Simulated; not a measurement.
Consider the formal exchange of groups at a Te–Al bond: `[SiH3][CH2][AlH][TeH]` + `BNC` → `BNC[TeH]` + `[AlH2][CH2][SiH3]`.

Computed with an electronic-structure code on PBE0-D4/def2-TZVP structures; ΔE is electronic, products minus reactants. CCSD(T)/CBS adds triple-zeta CCSD(T) − MP2 to the extrapolated MP2 energy (def2 sets, frozen cores). DFT in def2-TZVPP. Elements past krypton have def2 core potentials. For Te outer-core shells are correlated without core-valence functions, which leaves a few kJ/mol of doubt a bond. Each species was taken in one conformer, which may not be the lowest.

Question: Is it downhill or uphill in electronic energy at CCSD(T)/CBS, and by how much? (Best estimate.)

Answer: The calculation gave: Uphill: ΔE = +1.71 eV.

Question: What do these levels give: ωB97M-V, HF/def2-TZVPP, CCSD(T)/def2-TZVPP, MP2/def2-QZVPP, HF/CBS(def2), CCSD/CBS(def2)? (An estimate is asked.)

Answer: the program gave: ωB97M-V 1.70, HF/def2-TZVPP 1.79, CCSD(T)/def2-TZVPP 1.69, MP2/def2-QZVPP 1.73, HF/CBS(def2) 1.77, CCSD/CBS(def2) 1.73 eV.

Largest T1 diagnostic among the species: 0.012.

In def2-TZVPP, CCSD(T) changes the Hartree–Fock value by −0.10 eV (the triples alone add −0.02 eV) and MP2 changes it by −0.07 eV. From PBE to PBE0 (25 % exact exchange), in def2-TZVPP and without D4, ΔE moves by +0.07 eV.

Wall-clock times of runs on species here (9 to 11 atoms): PBE0-D4/def2-TZVPP single point (4 runs), 0.85 to 4.1 s each; CCSD(T)/def2-TZVPP single point (4 runs), 10 s to 3.9 min each. They ran on 2 to 4 threads of various Arm Neoverse and Intel Xeon processors. The hosts were shared with other jobs. The program was a development build.
